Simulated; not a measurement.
These are PBE0-D3(BJ)/def2-SVP run with values and carry that method's errors. Gas-phase values, no solvent. One relaxed conformer stands for a flexible species; it need not be the lowest.  In the def2 sets, heavy atoms carry core potentials.

Reference species (SMILES): `C[N](C)[Sn]([CH3])([N](C)C)[N](C)C` (neutral, multiplicity 1).

| Property | Result |
|---|---|
| HOMO–LUMO gap | 6.12 eV |
| vertical ionisation energy (Delta-SCF) | 7.09 eV |
| hole reorganisation energy (four-point) | 0.982 eV |

After one change: the HOMO–LUMO gap drops to 5.94 eV; the vertical ionisation energy (Delta-SCF) decreases by 0.13 eV; the hole reorganisation energy (four-point) falls by 0.054 eV.

Question: What was changed between the two runs? The new species is one of these.
A) `C[N](C)[Sn]([c]1ccccc1)([N](C)C)[N](C)C`
B) `C=[CH][Sn]([N](C)C)([N](C)C)[N](C)C`
C) `C=C[CH2][Sn]([N](C)C)([N](C)C)[N](C)C`
D) `C[N](C)[Sn]([N](C)C)([N](C)C)[C](C)(C)C`

Answer: D, `C[N](C)[Sn]([N](C)C)([N](C)C)[C](C)(C)C`
